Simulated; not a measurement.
Reactions of `[CH3][Zn][N](C)C`.

Program: an electronic-structure code. Geometries: PBE0-D4/def2-TZVP. ΔE: electronic, gas phase. CCSD(T)/CBS adds triple-zeta CCSD(T) − MP2 to the extrapolated MP2 energy (def2 sets, frozen cores). This one scheme is used for every species. Double bonds are as drawn, so ΔE can hold a change between cis and trans. def2 core potentials past Kr. For Br, In outer-core shells are correlated without core-valence functions, which leaves a few kJ/mol of doubt a bond. Scalar relativity is left out up to krypton. Each species was taken in one conformer, which may not be the lowest.

| reaction | HF/CBS(def2) (kJ/mol) |
| --- | --- |
| `[CH3][Zn][N](C)C` + `N/C=C\F` → `C/C(F)=C/N` + `C[N](C)[ZnH]` | -2 |
| `[CH3][Zn][N](C)C` + H₂ → `[CH3][ZnH]` + dimethylamine | -41 |
| `[CH3][Zn][N](C)C` + `N=CO` → `[CH3][Zn][O]C=N` + dimethylamine | -61 |
| `[CH3][Zn][N](C)C` + H–F → `[CH3][Zn][F]` + dimethylamine | -113 |
| `[CH3][Zn][N](C)C` + `[SiH3]S` → `[CH3][Zn][S][SiH3]` + dimethylamine | -121 |
| `[CH3][Zn][N](C)C` + `[NH2][InH][Br]` → `[CH3][In]([NH2])[Br]` + `C[N](C)[ZnH]` | -4 |

Question: Give the CCSD(T)/CBS values in the same order. (Best estimate.)

Answer: The calculation gave: 10, -5, -41, -78, -104, -4 kJ/mol.

Largest T1 diagnostic: 0.016, for `[CH3][Zn][O]C=N`.

Wall-clock times of runs on species here: PBE0-D4/def2-TZVP vibrational analysis (14 runs), 0.15 s to 2.9 min each. They ran on 2 to 4 threads of various Arm Neoverse and Intel Xeon processors (where recorded), plus one NVIDIA H100 GPU for one of the runs. Some shared hosts and GPUs; development build.
